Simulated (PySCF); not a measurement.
Input file for PySCF: R-HF/STO-3G on BClH2 (SMILES BCl), a point of a bond scan (R = 1.916 Å).

```python
from pyscf import gto, scf, dft, mp
from pyscf.data.elements import chemcore

mol = gto.M(
    atom='''
    B    -0.01674942   -0.39900588   -1.11834023
    H    -1.06560248   -0.49000130   -1.66306445
    H     1.01635248   -0.68323555   -1.62530308
    Cl    0.01028064    0.24490605    0.68642670
    ''',
    basis='sto-3g',
    charge=0, spin=0, verbose=3, max_memory=1800)
mf = scf.RHF(mol)
mf.conv_tol = 1e-8
mf.max_cycle = 100
mf.kernel()
if not mf.converged:
    mf = mf.newton().run(mf.mo_coeff, mf.mo_occ)
```

Program output:

```
converged SCF energy = -480.1194093622
```

The calculation finished and met its thresholds.

Cost: about 0.10 core-seconds (a rough figure).
